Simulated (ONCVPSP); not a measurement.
## palladium (Pd): ONCV pseudisation with PBE, fully relativistic reference atom.

Pd (Z = 46), optimised norm-conserving Vanderbilt (ONCV), made with ONCVPSP 4.0.1 (PBE, fully relativistic). Core [Ar] 3d10, reference 4s2 4p6 4d10. Waves: 4s: rc 1.45 bohr, ncon 4, nbas 8, qcut 6.8 1/bohr, 1 projector; 4p: rc 1.05 bohr, ncon 4, nbas 7, qcut 9.4 1/bohr, 1 projector; 4d: rc 1.20 bohr, ncon 3, nbas 7, qcut 8.5 1/bohr, 3 projectors, debl 2.5 Ha. Local part: polynomial inside 0.95 bohr (lpopt 5, dvloc0 0 Ha). Core correction: none.

Open shells are filled in proportion to 2j + 1.

All-electron outer shells of the reference configuration (PBE, scalar-relativistic, ld1.x):

| shell | level (eV) | outermost node (bohr) | outermost maximum (bohr) |
| --- | --- | --- | --- |
| 4s | -85.33 | 0.45 | 0.85 |
| 4p | -51.20 | 0.46 | 0.91 |
| 4d | -4.05 | 0.45 | 1.10 |

Task: Does the generator finish with these settings?

Result: Yes, a potential is produced and its reference levels are reproduced.

Task: Estimate the cutoffs (Ha) at which the residual kinetic energy of the hardest occupied pseudo-wave falls to 1 and 0.1 mHa per electron.

Result: 44 Ha and 116 Ha.

Task: What does a ghost test show?

Result: Ghosts flagged at negative energy: s at -34.4 eV; no localised positive-energy state flagged. A true bound ghost makes a file unfit for plane-wave use.

Task: Which valence shell sets the plane-wave cutoff?

Result: 4p: 44 Ha for 1 mHa per electron, against 30 Ha for 4d.

Its largest configuration-test error is -0.8 meV (4s2 4p6 4d8). 1 of 4 tests not solved or not reliable.

The ONCVPSP run behind this took 3.7 s on one thread (processor not recorded).
